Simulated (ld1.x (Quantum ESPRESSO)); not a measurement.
## Scattering properties, PAW potential for iron (Fe)

- Element: iron (Fe)
- Generator: ld1.x (Quantum ESPRESSO) 7.5
- Type: PAW
- Functional: PW91
- Relativity: scalar-relativistic
- Frozen core: [Ne]
- Valence charge: 16
- Reference configuration: 3s2 3p6 3d6 4s2 4p0
- Partial waves: 3s (bound): rcut 1.25, rcutus 1.35 bohr; 4s (bound): rcut 1.25, rcutus 1.35 bohr; 3p (bound): rcut 1.30, rcutus 1.40 bohr; 4p (bound, empty): rcut 1.30, rcutus 1.40 bohr; 3d (bound): rcut 1.20, rcutus 1.30 bohr; 3d channel at 0.7 Ry: rcut 1.20, rcutus 1.30 bohr; 4f channel at 0.4 Ry: rcut 0.85, rcutus 1.10 bohr; 4f channel at 3.1 Ry: rcut 0.85, rcutus 1.10 bohr
- Local potential: all-electron potential smoothed inside 0.95 bohr (lloc = -1)
- Core correction: Bessel-smoothed model core inside 0.90 bohr
- Augmentation charge: PSQ, inside the norm-conserving radii

The phase is arctan(r·u′/u) with u = r·R(r), unwrapped; energies in Ry, scanned from -9 to 5 Ry. A pole is an energy at which the radial function vanishes at the test radius. The pseudo phase is shifted by a multiple of π to meet the all-electron one at the reference energy, and phase errors are pseudo minus all-electron; the curves can meet again beyond the range given. Levels narrower than the energy grid can be missing from the lists of poles.

```json
{"channel": "s", "radius (bohr)": "1.55", "reference energy (Ry)": "-0.39", "poles, all-electron": "-6.38", "poles, pseudo": "-6.38", "unbroken range about the reference energy with phases within 0.05 rad": "the whole range", "phase error 1 Ry above the reference energy (rad)": "+0.000"}
{"channel": "p", "radius (bohr)": "1.55", "reference energy (Ry)": "-0.10", "poles, all-electron": "-3.68", "poles, pseudo": "-3.69", "unbroken range about the reference energy with phases within 0.05 rad": "-9.0 to 2.9", "phase error 1 Ry above the reference energy (rad)": "-0.001"}
{"channel": "d", "radius (bohr)": "1.55", "reference energy (Ry)": "-0.56", "poles, all-electron": "0.62", "poles, pseudo": "0.62", "unbroken range about the reference energy with phases within 0.05 rad": "the whole range", "phase error 1 Ry above the reference energy (rad)": "+0.000"}
{"channel": "f", "radius (bohr)": "1.55", "reference energy (Ry)": "0.40", "poles, all-electron": "none", "poles, pseudo": "none", "unbroken range about the reference energy with phases within 0.05 rad": "the whole range", "phase error 1 Ry above the reference energy (rad)": "+0.000"}
```

The ghost test of this file was not conclusive. Its overlap operator is not positive definite in a basis up to 400 Ry (lowest eigenvalue p -0.60), so the file is unfit for use: the generalised eigenproblem breaks down once the basis is large enough, and its test numbers describe a broken file.

Phases in the p channel:

```json
{"E (Ry)": "-9.00", "all-electron": "1.309", "pseudo": "1.257"}
{"E (Ry)": "-8.52", "all-electron": "1.295", "pseudo": "1.257"}
{"E (Ry)": "-8.04", "all-electron": "1.278", "pseudo": "1.247"}
{"E (Ry)": "-7.56", "all-electron": "1.255", "pseudo": "1.230"}
{"E (Ry)": "-7.08", "all-electron": "1.225", "pseudo": "1.203"}
{"E (Ry)": "-6.60", "all-electron": "1.181", "pseudo": "1.160"}
{"E (Ry)": "-6.12", "all-electron": "1.107", "pseudo": "1.087"}
{"E (Ry)": "-5.64", "all-electron": "0.957", "pseudo": "0.935"}
{"E (Ry)": "-5.16", "all-electron": "0.497", "pseudo": "0.470"}
{"E (Ry)": "-4.68", "all-electron": "-0.811", "pseudo": "-0.815"}
{"E (Ry)": "-4.20", "all-electron": "-1.386", "pseudo": "-1.387"}
{"E (Ry)": "-3.72", "all-electron": "-1.563", "pseudo": "-1.564"}
{"E (Ry)": "-3.24", "all-electron": "-1.648", "pseudo": "-1.650"}
{"E (Ry)": "-2.76", "all-electron": "-1.701", "pseudo": "-1.703"}
{"E (Ry)": "-2.28", "all-electron": "-1.741", "pseudo": "-1.743"}
{"E (Ry)": "-1.80", "all-electron": "-1.774", "pseudo": "-1.776"}
{"E (Ry)": "-1.32", "all-electron": "-1.805", "pseudo": "-1.806"}
{"E (Ry)": "-0.84", "all-electron": "-1.835", "pseudo": "-1.836"}
{"E (Ry)": "-0.36", "all-electron": "-1.867", "pseudo": "-1.867"}
{"E (Ry)": "0.12", "all-electron": "-1.902", "pseudo": "-1.902"}
{"E (Ry)": "0.60", "all-electron": "-1.942", "pseudo": "-1.942"}
{"E (Ry)": "1.08", "all-electron": "-1.989", "pseudo": "-1.991"}
{"E (Ry)": "1.56", "all-electron": "-2.047", "pseudo": "-2.052"}
{"E (Ry)": "2.04", "all-electron": "-2.121", "pseudo": "-2.133"}
{"E (Ry)": "2.52", "all-electron": "-2.219", "pseudo": "-2.246"}
{"E (Ry)": "3.00", "all-electron": "-2.355", "pseudo": "-2.411"}
{"E (Ry)": "3.48", "all-electron": "-2.549", "pseudo": "-2.661"}
{"E (Ry)": "3.96", "all-electron": "-2.821", "pseudo": "-3.023"}
{"E (Ry)": "4.44", "all-electron": "-3.169", "pseudo": "-3.450"}
{"E (Ry)": "4.92", "all-electron": "-3.529", "pseudo": "-3.818"}
```

Time and hardware: the calculation behind this needed 2.7 s of wall time on one thread (processor not recorded).
